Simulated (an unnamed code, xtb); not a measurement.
Species: sum formula ZrOF$_{2}$ (charge 0, singlet). SMILES: [O]=[Zr]([F])[F]

Atoms: Zr1, O2, F3, F4. Bonds: Zr1-O2, Zr1-F3, Zr1-F4.

Optimised bond lengths (Å) and angles (degrees) at several levels: GFN1-xTB with xtb; GFN2-xTB with xtb; B3LYP-D3(BJ)/def2-TZVP with the unnamed code.

```json
[
 {"coordinate": "Zr1-O2", "GFN1-xTB": "1.757", "GFN2-xTB": "…", "B3LYP-D3(BJ)/def2-TZVP": "1.749"},
 {"coordinate": "Zr1-F3", "GFN1-xTB": "1.830", "GFN2-xTB": "…", "B3LYP-D3(BJ)/def2-TZVP": "1.946"},
 {"coordinate": "O2-Zr1-F3", "GFN1-xTB": "121.1", "GFN2-xTB": "…", "B3LYP-D3(BJ)/def2-TZVP": "112.0"},
 {"coordinate": "F3-Zr1-F4", "GFN1-xTB": "117.8", "GFN2-xTB": "…", "B3LYP-D3(BJ)/def2-TZVP": "120.3"}
]
```

Problem. Fill in the missing entries.

Solution. 
- Zr1-O2, GFN2-xTB: 1.746
- Zr1-F3, GFN2-xTB: 1.869
- O2-Zr1-F3, GFN2-xTB: 111.3
- F3-Zr1-F4, GFN2-xTB: 114.0
